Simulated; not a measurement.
Isolated molecules relaxed with PBE0-D4/def2-TZVP; ΔE leaves out vibrations. CCSD(T)/CBS is the MP2 limit (def2-TZVPP, def2-QZVPP) plus CCSD(T) − MP2 in def2-TZVPP, frozen cores. DFT in def2-TZVPP. HSE06 is defined as in plane-wave codes. One conformer a species, not always the lowest.

Reaction (ligand exchange at a B–C bond): `B/C=C/CCl` + `CN[SiH3]` → `BN(C)[SiH3]` + `C=CCCl`

| level | ΔE (kJ/mol) |
| --- | --- |
| PBE-D4 | -118.9 |
| revPBE-D4 | -117.7 |
| r2SCAN0-D4 | -118.0 |
| HSE06-D4 | -117.2 |
| CAM-B3LYP-D4 | -121.3 |
| ωB97M-V | -121.0 |
| B2PLYP | -119.1 |
| RPA@PBE/def2-TZVPP | -122.0 |

(1) What does CCSD(T)/CBS give? (An estimate is asked.)

(2) What do rigid-rotor, harmonic-oscillator terms from PBE0-D4/def2-TZVP frequencies (298.15 K, 1 bar) make of the CCSD(T)/CBS value? (Best estimate.)

Largest T1 diagnostic among the species: 0.012.

Answers

(1) The program gave: -122.3 kJ/mol. The listed levels differ from it by 3.4, 4.6, 4.3, 5.1, 1.0, 1.3, 3.2, 0.3 kJ/mol.

(2) The program gave: ΔZPE = +3.8 kJ/mol, ΔH = -120.4 kJ/mol, ΔS = -14 J/(mol·K), ΔG = -116.3 kJ/mol.

At CCSD(T), def2-SVP lies −11.3 kJ/mol from the extrapolated value and def2-TZVPP −1.4 kJ/mol. Leaving LDA and LC-ωPBE aside and taking each functional with its dispersion term where it has one, the values, not all of them listed here, spread over 7.7 kJ/mol, from CAM-B3LYP-D4 to B97M-V. LDA lies −10.5 kJ/mol from PBE without D4. The D4 term adds −3.5 kJ/mol with B3LYP and −1.8 kJ/mol with PBE0; it sums over pairs of atoms, weighted by their polarisabilities, and B3LYP, whose exchange is more repulsive, gets the larger term.

CCSD(T)/CBS has its own doubt, a few kJ/mol and more with outer-core shells, so smaller differences from it don't rank the levels.

B3LYP here is the variant with VWN-RPA as its local correlation; programs differ in this.

Wall-clock times of runs on species here (9 to 12 atoms): LC-wPBE/def2-TZVPP single point (2 runs), 1.6 to 1.9 s each on 4 threads; PBE0-D4/def2-TZVPP single point (4 runs), 1.6 to 5.5 s each on 2 to 4 threads; B97M-V/def2-TZVPP single point (4 runs), 6 to 18 s each on 2 to 4 threads; PBE0-D4/def2-TZVP vibrational analysis (4 runs), 64 s to 3.8 min each on 2 to 4 threads. They ran on Arm Neoverse V1 or Arm Neoverse V2 (where recorded). Some hosts were shared, and the program was a development build.
